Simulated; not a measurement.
All-electron atom: Pr in [Xe] 4f3 6s2.

All-electron calculation, Dirac Kohn-Sham, LDA (Slater exchange, Perdew-Wang correlation), spin-unpolarised, spherical densities, finite nucleus; open shells fill j = l - 1/2 first; Fermi nuclear charge, rms radius 4.8919 fm. Program: a radial shooting solver on a logarithmic mesh with Libxc functionals.

Energy parts (eV):
part                      energy
total                 -251308.87
kinetic                270213.50
electron-nucleus      -613390.83
Hartree                 97579.25
exchange-correlation    -5710.79

Orbitals (lengths in bohr, moments of r in powers of bohr; <r^-3> diverges for s and p1/2):
orbital	occ.	eigenvalue (eV)	<r>	<r^-3>	<r^2>
1s1/2	2	-41731.99	0.02411	-	0.0007908
2s1/2	2	-6711.814	0.1027	-	0.01249
2p1/2	2	-6346.583	0.08608	-	0.009138
2p3/2	4	-5864.957	0.09239	7504	0.01039
3s1/2	2	-1447.300	0.2724	-	0.08489
3p1/2	2	-1291.527	0.2619	-	0.07976
3p3/2	4	-1196.158	0.2743	1527	0.08723
3d3/2	4	-923.1547	0.2453	251.8	0.07102
3d5/2	6	-902.5756	0.2492	228.2	0.07313
4s1/2	2	-287.1067	0.6229	-	0.4382
4p1/2	2	-228.8137	0.6405	-	0.4670
4p3/2	4	-208.1493	0.6688	331.5	0.5090
4d3/2	4	-112.2478	0.7221	45.29	0.6058
4d5/2	6	-108.6253	0.7323	40.58	0.6228
4f5/2	3	-1.5196	1.198	4.317	2.106
4f7/2	0	-1.1797	1.228	4.156	2.254
5s1/2	2	-39.0224	1.507	-	2.558
5p1/2	2	-23.4657	1.707	-	3.314
5p3/2	4	-20.6396	1.800	44.73	3.689
5d3/2	0	-2.2398	3.247	2.101	13.00
5d5/2	0	-2.0780	3.344	1.812	13.81
6s1/2	2	-3.5847	4.443	-	22.39
6p1/2	0	-1.4121	5.879	-	39.56
6p3/2	0	-1.2360	6.187	2.806	43.79

The highest occupied level is 4f5/2 at -1.520 eV. The configuration is held as typed, so some empty levels lie below it. The density falls to 0.001 e/bohr^3 at r = 5.37 bohr.

Run on one thread of a shared host, so times are rough (Arm Neoverse V2): 0.14 s of CPU time, 0.14 s wall, 14 iterations on 2440 mesh points.
